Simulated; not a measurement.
The nuclear charge of the mendelevium ion Md2+ is varied continuously with 99 electrons held in [Rn] 5f13. All-electron calculation, scalar-relativistic Kohn-Sham, PBE, spin-polarised, spherical densities, finite nucleus; open shells are filled with parallel spins first (spin-orbit coupling, left out, can overturn this in heavy ions); Fermi nuclear charge, rms radius 5.89 fm (estimated from 0.836 A^(1/3) + 0.57 fm). Program: a radial shooting solver on a logarithmic mesh with Libxc functionals. By the Hellmann-Feynman theorem dE/dZ = E(electron-nucleus)/Z, the electronic potential at the nucleus (averaged over a nucleus of fixed radius). The scalar-relativistic energy here is not variational (the density holds large components alone), so the two differ by a part that grows with Z.

\begin{tabular}{lrrrrr}
Z & E (hartree) & E(electron-nucleus)/Z (hartree) & HOMO & e(HOMO) (eV) & <r> HOMO (bohr) \\ \hline
100.5 & -35147.9607 & -901.007 & 5f & -12.804 & 1.126 \\
100.75 & -35377.3002 & -905.082 & 5f & -16.332 & 1.101 \\
101 & -35607.6984 & -909.170 & 5f & -20.040 & 1.079 \\
101.25 & -35839.1589 & -913.272 & 5f & -23.910 & 1.059 \\
101.5 & -36071.6855 & -917.388 & 5f & -27.931 & 1.041 \\
101.75 & -36305.2824 & -921.519 & 5f & -32.093 & 1.024 \\
102 & -36539.9537 & -925.665 & 5f & -36.391 & 1.008 \\
\end{tabular}

The central difference of E at Z = 101 is -923.717 hartree, to compare with the third column; the second derivative is -17 hartree.

Run times: 7 timed runs behind this took 0.46 to 0.47 s of wall time each (median 0.46 s), on one thread (processor not recorded).
